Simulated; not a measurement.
All-electron atom: Eu I in [Xe] 4f7 6s1 6d1 (not the ground configuration).

All-electron calculation, Dirac Kohn-Sham, BLYP, spin-unpolarised, spherical densities, finite nucleus; open shells are shared between the two j in proportion to 2j + 1; Fermi nuclear charge, rms radius 5.1115 fm. Program: a radial shooting solver on a logarithmic mesh with Libxc functionals.

Energy parts (eV):
total: -295298.82
kinetic: 321056.84
electron-nucleus: -724377.60
Hartree: 114658.79
exchange-correlation: -6636.85

Orbitals (lengths in bohr, moments of r in powers of bohr; r(90%) holds 90 % of the orbital's charge):
orbital,occ.,eigenvalue (eV),<r>,<1/r>,r(90%),small-component weight
1s1/2,2,-48322.59,0.02232,70.22,0.0403,5.50e-02
2s1/2,2,-7934.413,0.09459,16.72,0.147,1.21e-02
2p1/2,2,-7528.609,0.07906,16.70,0.130,1.22e-02
2p3/2,4,-6880.342,0.08579,14.82,0.139,1.13e-02
3s1/2,2,-1748.348,0.2492,6.086,0.366,3.81e-03
3p1/2,2,-1572.911,0.2388,6.002,0.359,3.76e-03
3p3/2,4,-1440.786,0.2517,5.527,0.377,3.52e-03
3d3/2,4,-1136.829,0.2235,5.404,0.349,3.40e-03
3d5/2,6,-1108.075,0.2276,5.285,0.354,3.33e-03
4s1/2,2,-349.5851,0.5660,2.539,0.814,1.21e-03
4p1/2,2,-281.8144,0.5791,2.433,0.843,1.13e-03
4p3/2,4,-252.6252,0.6085,2.272,0.886,1.05e-03
4d3/2,4,-141.0158,0.6482,2.051,0.975,8.83e-04
4d5/2,6,-135.7804,0.6588,2.011,0.991,8.60e-04
4f5/2,3,-6.4120,0.9602,1.420,1.69,4.71e-04
4f7/2,4,-5.7946,0.9801,1.399,1.73,4.60e-04
5s1/2,2,-47.9824,1.381,0.9643,1.99,2.50e-04
5p1/2,2,-29.8244,1.561,0.8440,2.30,1.96e-04
5p3/2,4,-26.0129,1.661,0.7859,2.45,1.73e-04
6s1/2,1,-6.0290,3.893,0.3239,5.68,3.24e-05
6d3/2,0.4,-0.5786,11.79,0.1060,17.3,4.05e-06
6d5/2,0.6,-0.5666,11.94,0.1049,17.5,3.99e-06

The highest occupied level is 6d5/2 at -0.567 eV. The electron density at the nucleus is 5.794e+05 e/bohr^3. The density falls to 0.001 e/bohr^3 at r = 4.52 bohr.

The run behind this took 0.24 s of wall time on one thread (processor not recorded).
